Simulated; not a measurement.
Q: These are the eigenvalues of the occupied orbitals of an atom or ion with whole-number occupations (hartree). All-electron calculation, non-relativistic Kohn-Sham, TPSS, spin-polarised, spherical densities, point nucleus; meta-GGA in the generalised Kohn-Sham scheme. Program: a radial shooting solver on a logarithmic mesh with Libxc functionals.

| orbital | eigenvalue |
|---|---|
| 1s up | -3290.798 |
| 1s down | -3290.797 |
| 2s up | -565.8357 |
| 2s down | -565.8346 |
| 2p up | -546.2046 |
| 2p down | -546.2035 |
| 3s up | -141.7001 |
| 3s down | -141.6989 |
| 3p up | -132.2511 |
| 3p down | -132.2499 |
| 3d up | -114.6694 |
| 3d down | -114.6683 |
| 4s up | -36.55955 |
| 4s down | -36.55793 |
| 4p up | -32.29434 |
| 4p down | -32.29254 |
| 4d up | -24.40025 |
| 4d down | -24.39820 |
| 4f up | -13.59126 |
| 4f down | -13.58887 |
| 5s up | -10.04252 |
| 5s down | -10.03594 |
| 5p up | -8.48480 |
| 5p down | -8.47684 |
| 5d up | -5.81926 |
| 5d down | -5.80539 |
| 6s up | -3.86743 |

Which element is it, and in what charge state? The configuration may be excited. Open shells, if any, are filled with parallel spins first.

A: Z = 87, francium, charge +8: Fr8+ in [Xe] 4f14 5d10 6s1. The list shows which subshells hold electrons but not how many an open one holds; the 1s level, -3290.8 hartree, gives Z - s = 81.1 by -(Z - s)^2/2, which with screening narrows Z to a few neighbours, and the depths of the outer levels then fix element, charge and occupations together.

Cost: the run behind this needed 0.22 s (wall time) on one thread (processor not recorded).
